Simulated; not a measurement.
The numbers below are computed, except where a source is named.
Md43+, 58 electrons, occupied as [Kr] 4d10 4f12 (the NIST ground configuration). Level of theory: scalar-relativistic Kohn-Sham, LB94 model potential, spin-polarised, spherical densities, finite nucleus; open shells are filled with parallel spins first (spin-orbit coupling, left out, can overturn this in heavy ions); Fermi nuclear charge, rms radius 5.89 fm (estimated from 0.836 A^(1/3) + 0.57 fm) (a radial shooting solver on a logarithmic mesh with Libxc functionals).

X-ray form factor f0, the Fourier transform of the density (f0(0) = 58):

sin(theta)/lambda (1/angstrom)  f0 (electrons)
0.05                                    57.941
0.1                                     57.763
0.15                                    57.470
0.2                                     57.062
0.25                                    56.544
0.3                                     55.920
0.4                                     54.375
0.5                                     52.480
0.6                                     50.295
0.8                                     45.318
1                                       39.983
1.25                                    33.528
1.5                                     27.907
2                                       20.062

The run behind this took 0.26 s of wall time on one thread (processor not recorded).
